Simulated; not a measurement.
Question: These are the eigenvalues of the occupied orbitals of an atom or ion with whole-number occupations (eV). Method: Dirac Kohn-Sham, PBEsol, spin-unpolarised, spherical densities, finite nucleus; Fermi nuclear charge, rms radius of each element as measured or else 0.836 A^(1/3) + 0.57 fm; computed with a radial shooting solver on a logarithmic mesh with Libxc functionals.

1s1/2: -138579.3
2s1/2: -26661.02
2p1/2: -25816.34
2p3/2: -20270.56
3s1/2: -6911.803
3p1/2: -6516.632
3p3/2: -5214.587
3d3/2: -4589.439
3d5/2: -4337.250
4s1/2: -1859.988
4p1/2: -1676.078
4p3/2: -1324.030
4d3/2: -1032.487
4d5/2: -969.6174
4f5/2: -585.5055
4f7/2: -568.1465
5s1/2: -453.4100
5p1/2: -377.5815
5p3/2: -286.4630
5d3/2: -174.6922
5d5/2: -160.9656
6s1/2: -86.3326
6p1/2: -62.3408
6p3/2: -45.8096
5f5/2: -37.1858
5f7/2: -35.0123
6d3/2: -19.0003

Which element is it, and in what charge state? The configuration may be excited. Open shells, if any, fill j = l - 1/2 first.

Answer: Z = 99, einsteinium, charge +2: Es2+ in [Rn] 5f7 6d4. The list shows which subshells hold electrons but not how many an open one holds; the 1s level, -5092.7 hartree, gives Z - s = 100.9 by -(Z - s)^2/2, which with screening and relativity narrows Z to a few neighbours, and the depths of the outer levels then fix element, charge and occupations together.

The calculation behind this took 0.2 s (wall time) on one thread (processor not recorded).
